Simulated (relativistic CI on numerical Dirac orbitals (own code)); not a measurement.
## Calculated levels, At LXXVII

These numbers are calculated, not measured: Dirac-Coulomb-Breit CI, KLI orbitals optimised for each configuration, model QED (radiative potential, 1s self-energy scaled to tabulated hydrogen-like ionisation energies), unscaled Slater integrals (own radial code, finite nucleus).

Configurations in the expansion (outside the closed core 1s2): 2s²2p⁵, 2s2p⁶, 2s²2p⁴3s, 2p⁶3s, 2s²2p⁴3p, 2p⁶3p, 2s²2p⁴3d, 2p⁶3d, 2s2p⁵3s, 2s2p⁵3p, 2s2p⁵3d, 2s²2p⁴4s, 2s²2p⁴4p, 2s²2p⁴4d, 2s²2p⁴4f, 2s²2p³3s², 2s²2p³3s3p, 2s²2p⁴5s, 2s²2p³3s3d, 2s²2p⁴5p, 2s2p⁵4s, 2s²2p³3p², 2s²2p⁴5d, 2s²2p⁴5f, 2s²2p⁴5g, 2s2p⁵4p, 2s²2p³3p3d, 2s2p⁵4d, 2s2p⁵4f, 2s2p⁴3s², 2s²2p³3d², 2s2p⁴3s3p, 2s2p⁴3s3d, 2s2p⁴3p², 2s2p⁵5s, 2s2p⁴3p3d. Levels of other configurations are missing.

The lowest level is 2s²2p⁵ ²P°3/2, with 100 % of that term; Hund's rules for 2s²2p⁵ give ²P° with J = 3/2, in agreement.

```tsv
No.	Configuration	Term	J	E (Ry)	%	Landé g	Lifetime (s)
1	2s²2p⁵	²P°	3/2	0.00	100	1.286	
2	2s²2p⁵	²P°	1/2	195.86	100	0.598	5.98e-12
3	2s2p⁶	²S	1/2	240.00	100	1.934	1.18e-14
4	2s²2p⁴3s	⁴P	5/2	822.05	68	1.427	1.27e-14
5	2s²2p⁴3s	²P	3/2	823.05	56	1.153	2.12e-15
6	2s²2p⁴3s	²S	1/2	828.00	66	1.977	4.24e-15
7	2s²2p⁴3p	⁴P°	3/2	834.71	31	1.423	6.94e-13
8	2s²2p⁴3p	²D°	5/2	834.79	37	1.161	2.45e-13
9	2s²2p⁴3p	²P°	1/2	840.30	74	0.638	3.12e-13
10	2s²2p⁴3p	⁴D°	7/2	890.17	67	1.300	1.35e-13
11	2s²2p⁴3p	²D°	5/2	890.20	51	1.298	1.36e-13
12	2s²2p⁴3p	²P°	1/2	890.28	51	1.260	1.39e-13
13	2s²2p⁴3p	²P°	3/2	894.63	48	1.297	8.85e-14
14	2s²2p⁴3p	²P°	3/2	897.01	71	1.309	1.41e-13
15	2s²2p⁴3d	⁴D	3/2	903.07	32	1.169	1.82e-14
16	2s²2p⁴3d	²F	7/2	903.15	38	1.074	2.27e-13
17	2s²2p⁴3d	⁴D	5/2	903.21	33	1.123	5.00e-15
18	2s²2p⁴3d	⁴P	1/2	903.56	52	1.715	1.41e-15
19	2s²2p⁴3d	²D	3/2	908.82	70	0.800	1.59e-14
20	2s²2p⁴3d	²F	7/2	915.52	50	1.225	1.55e-12
21	2s²2p⁴3d	⁴F	9/2	915.54	67	1.230	3.54e-12
22	2s²2p⁴3d	²P	1/2	916.82	63	1.124	7.37e-16
23	2s²2p⁴3d	²D	5/2	918.91	52	1.198	3.31e-16
24	2s²2p⁴3d	²P	3/2	918.98	47	1.193	2.80e-16
25	2s²2p⁴3d	²D	5/2	922.34	70	1.180	5.45e-16
26	2s²2p⁴3s	⁴P	3/2	1019.08	88	1.640	2.34e-14
27	2s²2p⁴3s	²P	1/2	1019.95	67	1.288	2.40e-15
28	2s²2p⁴3s	²D	5/2	1020.53	68	1.282	1.17e-14
29	2s²2p⁴3s	²D	3/2	1021.14	66	0.928	2.78e-15
30	2s²2p⁴3p	⁴P°	1/2	1031.18	51	1.746	2.33e-12
31	2s²2p⁴3p	⁴D°	3/2	1031.64	54	1.117	6.24e-13
32	2s²2p⁴3p	²F°	5/2	1032.60	52	1.016	4.04e-13
33	2s²2p⁴3p	²P°	3/2	1036.73	46	1.280	3.12e-13
34	2s2p⁵3s	⁴P°	5/2	1056.89	100	1.552	2.42e-14
35	2s2p⁵3s	²P°	3/2	1059.42	72	1.383	2.84e-15
36	2s2p⁵3s	²P°	1/2	1065.32	87	0.862	2.32e-15
37	2s2p⁵3s	²P°	3/2	1066.17	80	1.375	1.06e-14
38	2s2p⁵3p	⁴P	3/2	1070.02	44	1.619	2.59e-15
39	2s2p⁵3p	²D	5/2	1070.02	44	1.286	1.04e-15
40	2s2p⁵3p	²P	1/2	1077.62	42	1.317	9.37e-16
41	2s2p⁵3p	²D	3/2	1077.71	58	0.969	1.47e-15
42	2s²2p⁴3p	⁴D°	5/2	1087.15	55	1.390	1.28e-13
43	2s²2p⁴3p	²P°	1/2	1087.57	38	1.510	9.45e-14
44	2s²2p⁴3p	²D°	3/2	1087.69	54	1.185	1.01e-13
45	2s²2p⁴3p	²F°	7/2	1088.35	67	1.197	1.08e-13
46	2s²2p⁴3p	²P°	3/2	1089.04	41	1.313	1.03e-13
47	2s²2p⁴3p	²D°	5/2	1089.51	69	1.167	9.14e-14
48	2s²2p⁴3p	²P°	1/2	1094.43	87	0.601	9.66e-14
49	2s²2p⁴3d	⁴D	1/2	1099.48	81	0.163	9.58e-15
50	2s²2p⁴3d	⁴F	3/2	1100.45	38	0.888	4.96e-15
51	2s²2p⁴3d	⁴F	5/2	1100.81	57	0.997	1.32e-15
52	2s²2p⁴3d	²G	7/2	1101.19	61	0.969	2.21e-13
53	2s²2p⁴3d	⁴P	1/2	1102.90	34	1.702	2.98e-16
54	2s²2p⁴3d	²F	5/2	1103.05	47	1.047	4.04e-16
55	2s²2p⁴3d	²D	3/2	1103.51	35	1.169	3.05e-16
56	2s²2p⁴3d	⁴D	7/2	1112.43	44	1.284	1.14e-12
57	2s²2p⁴3d	²F	5/2	1113.66	46	1.152	1.23e-12
58	2s²2p⁴3d	²P	3/2	1113.67	47	1.285	7.24e-15
59	2s²2p⁴3d	²G	9/2	1113.90	67	1.150	2.68e-12
60	2s²2p⁴3d	²D	5/2	1114.78	62	1.213	8.54e-13
61	2s²2p⁴3d	²F	7/2	1115.31	74	1.128	1.87e-12
62	2s²2p⁴3d	²D	3/2	1117.29	63	0.909	1.97e-16
63	2s²2p⁴3d	²P	1/2	1117.76	62	1.179	1.87e-16
64	2s2p⁵3p	⁴D	7/2	1125.20	99	1.390	2.21e-14
65	2s2p⁵3p	²P	3/2	1125.91	56	1.439	1.69e-15
66	2s2p⁵3p	⁴P	5/2	1126.48	57	1.393	2.49e-15
67	2s2p⁵3p	²P	1/2	1128.44	46	1.249	1.21e-15
68	2s2p⁵3p	²D	5/2	1133.30	69	1.246	1.84e-15
69	2s2p⁵3p	²P	3/2	1133.95	53	1.241	2.82e-15
70	2s2p⁵3p	²S	1/2	1136.62	56	1.756	7.52e-15
```

Energies count from the lowest computed level; ° marks odd parity; lifetimes are radiative, by E1, M1, E2, M2 decay to levels of this space only.

The mean weight of the leading LS term, summed over parents, in these 70 levels is 60 %, and that of the leading jj configuration (from the same eigenvectors) 100 %, so jj coupling describes them better and the LS labels are nominal.

At this charge energies of transitions that change n are usually good to better than 1 %, and those within a shell (Δn = 0) to a few per cent.

LS names give the leading component of a level, which can be under half, so a name can repeat, a term be missing and a line seem to break the LS rules.

The calculation behind this took 4.1 s of wall time on one thread (processor not recorded).
